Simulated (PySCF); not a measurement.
The dipole of `C=C/P=C\C(F)(F)F` from its density and from atomic charges.

Coordinates (GFN2-xTB, Å) and charges (e) from the PBE0/pcSseg-1 density (PySCF):

```
atom       x       y       z  Mulliken      IAO  Hirshfeld  ESP-fitted
  C1   1.900  -0.498   0.300   -0.1058  -0.2736    -0.0825     -0.5697
  C2   1.391   0.426  -0.498   -0.4828  -0.3526    -0.1059     +0.1533
  P3   0.316   1.790   0.061   +0.5006  +0.4765    +0.1669     -0.0597
  C4  -1.173   1.042   0.230   -0.5265  -0.4744    -0.1421     -0.2567
  C5  -1.487  -0.383  -0.034   +0.8467  +0.7986    +0.2516     +0.5823
  F6  -0.954  -1.230   0.875   -0.2760  -0.2866    -0.0979     -0.1981
  F7  -1.045  -0.817  -1.232   -0.2725  -0.2834    -0.0974     -0.1954
  F8  -2.809  -0.614  -0.019   -0.2702  -0.2811    -0.0984     -0.2060
  H9   1.667  -0.539   1.352   +0.1265  +0.1562    +0.0462     +0.2675
 H10   2.559  -1.265  -0.071   +0.1337  +0.1621    +0.0572     +0.2026
 H11   1.657   0.464  -1.548   +0.1543  +0.1665    +0.0504     +0.0999
 H12  -2.021   1.622   0.559   +0.1720  +0.1917    +0.0519     +0.1799
```

Q: What dipole does each set of charges give (1 e·Å = 4.803 D), and what does the density give?

A: The full density gives (1.31, 0.92, 0.15) D, 1.61 D in size; dipole vectors point from the negative to the positive end.

| scheme | μx | μy | μz | size (D) | share of the full size (%) | angle to the full dipole (°) |
| --- | --- | --- | --- | --- | --- | --- |
| Mulliken | 1.98 | 3.42 | 1.00 | 4.07 | 253 | 26 |
| IAO | 2.08 | 4.30 | 0.67 | 4.82 | 300 | 29 |
| Hirshfeld | 1.03 | 1.54 | 0.20 | 1.87 | 116 | 21 |
| ESP-fitted | 1.37 | 1.05 | 0.17 | 1.74 | 108 | 2 |

Q: Which set comes closest?

A: Length of the difference vector: ESP-fitted 0.14 D, Hirshfeld 0.68 D, Mulliken 2.72 D, IAO 3.50 D. Closest: ESP-fitted. The schemes that divide the density aren't constrained to reproduce the dipole.

Q: What is left for the Hirshfeld atoms' own dipoles?

A: The shares of the density sum to the whole, so what Σ q r misses lies in dipoles about the nuclei. The atomic dipoles sum to (1.31, 0.92, 0.15) − (1.03, 1.54, 0.20) = (0.28, -0.62, -0.05) D, 0.68 D in size.

Q: With the origin at the mean of the coordinates, (0.000, 0.000, -0.002) Å, which are the largest single terms, by size, of the Hirshfeld dipole along the direction of the full one?

A: C5 -1.73, F8 +1.25, P3 +1.04, C2 -0.68, F7 +0.67 D; all 12 atoms together +1.74 D. The single terms depend on the origin, their sum doesn't.

Q: Give the size of the full dipole in other units.

A: 1.61 D = 0.633 au = 0.335 e·Å = 5.36 × 10⁻³⁰ C·m.

Isolated species at its GFN2-xTB geometry (one conformer only).

The run behind these numbers computed NMR shieldings as well. The run took about 50 s of CPU time (one thread, shared machine).

The values belong to the conformer `[CH2:1]=[CH:2]/[P:3]=[CH:4]\[C:5]([F:6])([F:7])[F:8]`: C1–C2–P3–C4 -79°, P3–C4–C5–F6 71°.
